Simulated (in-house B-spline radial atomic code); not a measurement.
**Ionising Db II (Db+) with different functionals**

Computed with an all-electron radial atomic-structure program (B-spline basis): scalar-relativistic (spin-free X2C) Hamiltonian, Fermi nucleus of rms radius 5.95995 fm, spin-polarised at highest spin, spherical fractional occupations for the functionals, the average over the highest-spin determinants for Hartree-Fock. The ionisation energy is the difference of two self-consistent energies, [Rn] 5f14 6d2 7s2 → [Rn] 5f14 6d2 7s1, without Breit or QED terms; ε is the level of the shell that loses the electron (its least bound occupied spin orbital). There is no spin-orbit coupling in this Hamiltonian.

Hybrids are left out here: with spherical fractional occupations of an open shell their exact exchange keeps a self-interaction that integer-occupation calculations don't have.

| method | rung | ΔSCF (eV) | -ε(7s) (eV) |
| --- | --- | --- | --- |
| Hartree-Fock | Hartree-Fock | ? | ? |
| LDA VWN5 | LDA | 16.40 | 13.06 |
| LDA PW92 | LDA | 16.41 | 13.07 |
| LDA exchange-only | LDA | 14.81 | 11.72 |
| PBE | GGA | 16.00 | 12.70 |
| PBEsol | GGA | 15.95 | 12.73 |
| BLYP | GGA | 16.21 | 12.76 |
| RPBE | GGA | 15.87 | 12.53 |
| PW91 | GGA | 16.06 | 12.76 |
| BP86 | GGA | 16.17 | 12.90 |
| AM05 | GGA | 15.89 | 12.66 |
| OLYP | GGA | 15.73 | 12.24 |
| TPSS | meta-GGA | ? | ? |
| SCAN | meta-GGA | 15.72 | 12.86 |
| r2SCAN | meta-GGA | 15.55 | 12.78 |
| M06-L | meta-GGA | 16.13 | 12.64 |
| revTPSS | meta-GGA | 15.74 | 12.59 |

(1) What does TPSS give?

(2) What does Hartree-Fock give?

(3) How do they compare with the NIST value?

Results:

(1) ΔSCF 15.75 eV, and -ε(7s) = 12.55 eV.

(2) ΔSCF 14.13 eV, and -ε(7s) = 14.38 eV.

(3) NIST lists 14 eV ± 1.6 (tabulated theory, ground level to ground level). Errors run from +0.13 to +2.41 eV; all lie within about twice that uncertainty, so the table can't rank the methods. Hartree-Fock also lacks correlation.

Time and hardware: 17 timed runs behind this took 0.48 to 3.8 s of wall time each (median 0.52 s), on one thread (processor not recorded).
